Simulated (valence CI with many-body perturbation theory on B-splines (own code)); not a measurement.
## Cf XCII: E2, M1 decay

Method: valence CI with perturbative core correlation (CI+MBPT): five valence electrons over a frozen Dirac-Fock core [He], a basis of 11 s, 11 p, 10 d, 8 f, 5 g, 2 h functions for each j, with the one-electron correlation potential Σ1, the two-electron term Σ2, the three-electron term Σ3, Breit, model QED; selected CI, second order for the rest, scaled by the run's own slope (own B-spline code, finite nucleus).

No measured spectrum was set against this ion. As an estimate, large intervals hold to a few tenths of a per cent, small ones and those within an open d or f shell to about a per cent. Among the levels kept, up to 7700 cm⁻¹ of a level comes from second order outside the variational space, and about a tenth of that is noise between levels of different J, which matters for small intervals.

Lines 1 to 50 of 103 in falling wavelength, among levels below 27896 eV, chosen from the decays that carry over 1 % of a level's rate. Wavelengths and rates use the calculated energies. Electric multipoles are in the length gauge, E1 and E2 with the static RPA response of the core. Weak lines are less certain than strong ones. Lines between different terms over intervals too small for the method are left out, as are lines whose strength nearly cancels. The highest levels of a list are the least certain.

Levels are named by their leading jj configuration (3d3/2^4 stands for four electrons in 3d with j = 3/2), which in mixed levels can hold well under half, so a name can repeat and another be missing. Letters in brackets count levels of one name in rising energy.

```tsv
λ vac (nm)	Upper	Lower	Type	A (s⁻¹)	Branch %
0.3066	(2s^2 2p1/2^2 6h11/2) J=11/2	(2s^2 2p1/2^2 4f7/2) J=7/2	E2	1.79e+12	1.5
0.3011	(2s^2 2p1/2^2 6h9/2) J=9/2	(2s^2 2p1/2^2 4f5/2) J=5/2	E2	1.40e+12	1.2
0.2286	(2s^2 2p1/2 2p3/2^2) J=3/2	(2s^2 2p1/2^2 2p3/2) J=3/2	M1	1.34e+12	99.4
0.2283	(2s 2p1/2^2 2p3/2 3p3/2) J=7/2	(2s^2 2p1/2^2 3d5/2) J=5/2	M1	3.75e+11	1.7
0.2278	(2s^2 2p1/2 2p3/2^2) J=5/2	(2s^2 2p1/2^2 2p3/2) J=3/2	M1	2.21e+11	88.3
0.2278	(2s^2 2p1/2 2p3/2^2) J=5/2	(2s^2 2p1/2^2 2p3/2) J=3/2	E2	2.94e+10	11.7
0.2277	(2s^2 2p1/2 2p3/2 3p3/2) J=5/2 [a]	(2s^2 2p1/2^2 3p3/2) J=3/2	M1	8.49e+11	2.2
0.2275	(2s^2 2p3/2^3) J=3/2	(2s^2 2p1/2 2p3/2^2) J=1/2	M1	3.37e+11	8.7
0.2275	(2s^2 2p1/2 2p3/2 3p3/2) J=1/2 [a]	(2s^2 2p1/2^2 3p3/2) J=3/2	M1	6.46e+11	1.6
0.2272	(2s^2 2p1/2 2p3/2 3p1/2) J=1/2	(2s^2 2p1/2^2 3p1/2) J=1/2	M1	9.08e+11	8.6
0.2270	(2s^2 2p1/2 2p3/2 3p1/2) J=3/2 [a]	(2s^2 2p1/2^2 3p1/2) J=1/2	M1	6.39e+11	5.3
0.2261	(2s^2 2p3/2^2 3p1/2) J=3/2	(2s^2 2p1/2 2p3/2 3p1/2) J=3/2 [b]	M1	7.19e+11	2.9
0.2257	(2s^2 2p1/2 2p3/2 3p3/2) J=3/2 [b]	(2s^2 2p1/2^2 3p3/2) J=3/2	M1	5.24e+11	1.4
0.2242	(2s^2 2p1/2 2p3/2^2) J=1/2	(2s^2 2p1/2^2 2p3/2) J=3/2	M1	6.96e+11	96.8
0.2242	(2s^2 2p1/2 2p3/2^2) J=1/2	(2s^2 2p1/2^2 2p3/2) J=3/2	E2	2.28e+10	3.2
0.2239	(2s^2 2p3/2^3) J=3/2	(2s^2 2p1/2 2p3/2^2) J=5/2	M1	3.53e+11	9.1
0.2239	(2s^2 2p3/2^3) J=3/2	(2s^2 2p1/2 2p3/2^2) J=5/2	E2	4.82e+10	1.2
0.2234	(2s^2 2p1/2 2p3/2 3p1/2) J=3/2 [b]	(2s^2 2p1/2^2 3p1/2) J=1/2	M1	2.73e+11	1.3
0.2232	(2s^2 2p3/2^3) J=3/2	(2s^2 2p1/2 2p3/2^2) J=3/2	M1	1.40e+12	35.9
0.2229	(2s^2 2p3/2^2 3p1/2) J=5/2	(2s^2 2p1/2 2p3/2 3p1/2) J=5/2	M1	6.57e+11	2.7
0.2225	(2s^2 2p3/2^2 3p1/2) J=5/2	(2s^2 2p1/2 2p3/2 3p1/2) J=3/2 [a]	M1	6.69e+11	2.8
0.2223	(2s^2 2p3/2^2 3p1/2) J=3/2	(2s^2 2p1/2 2p3/2 3p1/2) J=1/2	M1	5.80e+11	2.4
0.2222	(2s^2 2p3/2^2 3p1/2) J=1/2	(2s^2 2p1/2 2p3/2 3p1/2) J=3/2 [b]	M1	2.83e+11	1.2
0.2187	(2s^2 2p3/2^2 3p1/2) J=1/2	(2s^2 2p1/2 2p3/2 3p1/2) J=3/2 [a]	M1	6.83e+11	2.9
0.2185	(2s^2 2p3/2^2 3p1/2) J=1/2	(2s^2 2p1/2 2p3/2 3p1/2) J=1/2	M1	4.85e+11	2.1
0.1479	(2s^2 2p1/2^2 5g9/2) J=9/2	(2s^2 2p1/2^2 3d5/2) J=5/2	E2	6.73e+12	2.2
0.1419	(2s^2 2p1/2^2 5g7/2) J=7/2	(2s^2 2p1/2^2 3d3/2) J=3/2	E2	6.30e+12	2.0
0.1266	(2s^2 2p1/2^2 6g9/2) J=9/2	(2s^2 2p1/2^2 3d5/2) J=5/2	E2	4.94e+12	2.7
0.1221	(2s^2 2p1/2^2 6g7/2) J=7/2	(2s^2 2p1/2^2 3d3/2) J=3/2	E2	4.68e+12	2.5
0.08126	(2s^2 2p1/2 2p3/2 3p1/2) J=1/2	(2s^2 2p1/2 2p3/2^2) J=1/2	M1	3.86e+11	3.7
0.08124	(2s^2 2p1/2 2p3/2 3p1/2) J=3/2 [a]	(2s^2 2p1/2 2p3/2^2) J=1/2	E2	1.29e+12	10.6
0.08124	(2s^2 2p1/2 2p3/2 3p1/2) J=3/2 [a]	(2s^2 2p1/2 2p3/2^2) J=1/2	M1	2.11e+11	1.7
0.08119	(2s^2 2p1/2 2p3/2 3p1/2) J=5/2	(2s^2 2p1/2 2p3/2^2) J=1/2	E2	2.81e+12	19.7
0.08087	(2s^2 2p1/2^2 3p1/2) J=1/2	(2s^2 2p1/2^2 2p3/2) J=3/2	E2	1.44e+13	92.0
0.08087	(2s^2 2p1/2^2 3p1/2) J=1/2	(2s^2 2p1/2^2 2p3/2) J=3/2	M1	1.17e+12	7.4
0.08080	(2s^2 2p1/2 2p3/2 3p1/2) J=1/2	(2s^2 2p1/2 2p3/2^2) J=5/2	E2	2.93e+12	27.8
0.08077	(2s^2 2p1/2 2p3/2 3p1/2) J=3/2 [a]	(2s^2 2p1/2 2p3/2^2) J=5/2	M1	7.38e+11	6.1
0.08077	(2s^2 2p1/2 2p3/2 3p1/2) J=3/2 [a]	(2s^2 2p1/2 2p3/2^2) J=5/2	E2	2.37e+11	2.0
0.08076	(2s^2 2p1/2 2p3/2 3p1/2) J=3/2 [b]	(2s^2 2p1/2 2p3/2^2) J=1/2	E2	1.52e+12	7.0
0.08072	(2s^2 2p1/2 2p3/2 3p1/2) J=5/2	(2s^2 2p1/2 2p3/2^2) J=5/2	E2	8.13e+12	56.9
0.08072	(2s^2 2p1/2 2p3/2 3p1/2) J=5/2	(2s^2 2p1/2 2p3/2^2) J=5/2	M1	5.54e+11	3.9
0.08070	(2s^2 2p1/2 2p3/2 3p1/2) J=1/2	(2s^2 2p1/2 2p3/2^2) J=3/2	E2	4.40e+12	41.9
0.08070	(2s^2 2p1/2 2p3/2 3p1/2) J=1/2	(2s^2 2p1/2 2p3/2^2) J=3/2	M1	9.91e+11	9.4
0.08067	(2s^2 2p1/2 2p3/2 3p1/2) J=3/2 [a]	(2s^2 2p1/2 2p3/2^2) J=3/2	E2	8.40e+12	69.4
0.08062	(2s^2 2p1/2 2p3/2 3p1/2) J=5/2	(2s^2 2p1/2 2p3/2^2) J=3/2	E2	2.04e+12	14.2
0.08059	(2s^2 2p3/2^2 3p1/2) J=5/2	(2s^2 2p3/2^3) J=3/2	E2	1.01e+13	41.6
0.08059	(2s^2 2p3/2^2 3p1/2) J=3/2	(2s^2 2p3/2^3) J=3/2	E2	2.90e+12	11.9
0.08059	(2s^2 2p3/2^2 3p1/2) J=3/2	(2s^2 2p3/2^3) J=3/2	M1	1.17e+12	4.8
0.08030	(2s^2 2p1/2 2p3/2 3p1/2) J=3/2 [b]	(2s^2 2p1/2 2p3/2^2) J=5/2	E2	7.93e+12	36.3
0.08021	(2s^2 2p1/2 2p3/2 3p1/2) J=3/2 [b]	(2s^2 2p1/2 2p3/2^2) J=3/2	E2	9.28e+11	4.2
```

The run behind this took 2.4 min of wall time on one thread of Arm Neoverse V1. The host was shared, so the time is rough.
